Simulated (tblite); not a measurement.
Species: C6H16AlNS.
Cartesian coordinates in Å at the GFN2-xTB level; atoms count from 1:
```
atom  x, y, z in Å
C1     2.3964    0.3939   -0.4614
C2     2.1062    0.3856    1.0301
C3     0.7440    1.0271    1.3328
Al4   -0.6693    0.2216    0.1566
S5    -1.7339    1.3338   -1.4372
C6    -0.8931    2.9657   -1.4654
N7    -1.2221   -1.4787    0.3202
C8    -2.2716   -2.0694   -0.4936
C9    -0.6881   -2.4182    1.2859
H10    2.4134    1.4130   -0.8445
H11    3.3483   -0.0813   -0.6884
H12    1.6000   -0.1557   -0.9828
H13    2.8998    0.9228    1.5597
H14    2.1149   -0.6471    1.3867
H15    0.5191    0.8947    2.3988
H16    0.8352    2.1131    1.1882
H17   -1.6466    3.7004   -1.7304
H18   -0.1146    2.9496   -2.2216
H19   -0.4722    3.2011   -0.4925
H20   -3.1104   -2.4046    0.1274
H21   -1.8974   -2.9323   -1.0563
H22   -2.6347   -1.3201   -1.1990
H23    0.0792   -1.9226    1.8795
H24   -0.2422   -3.2886    0.7897
H25   -1.4712   -2.7796    1.9626
```

Calculated harmonic vibrations of the isolated species, GFN2-xTB (tblite), most abundant isotopes, no scaling. The method is semi-empirical: single wavenumbers can be off by several per cent or more. One conformer, not necessarily the lowest. The optimisation stopped once no atom felt more than 0.01 eV/Å.

Lowest wavenumbers of the output (negative numbers stand for imaginary wavenumbers):
```
mode    cm-1
  1     -45.4
  2      32.5
  3      46.6
  4      47.5
  5      70.6
  6      94.9
  7     110.5
  8     139.6
```

Is this structure a minimum?

Not by this Hessian. 1 mode is imaginary beyond 20i (45i cm⁻¹), so at this level the point lies at or near a first-order saddle. The curvature is small, so loose convergence or finite differences may be the whole cause.

Which atoms move in the imaginary mode?

45i: H19 (methyl hydrogen) 35 %, H18 (methyl hydrogen) 28 %, H17 (methyl hydrogen) 19 %. These are shares of the mass-weighted motion.

What is the remedy?

Step along that mode in both directions, optimise again with tighter thresholds and repeat the frequencies. The zero-point energy of this point (131.2 kcal/mol) counts the 68 real modes alone, and thermal corrections from it aren't those of a minimum.

Time and hardware: the GFN2-xTB harmonic vibrations run behind this (25 atoms in its input) took 1.9 s on one thread of Intel Xeon 6975P-C, with a peak memory of 0.19 GiB. The host was shared with other jobs.
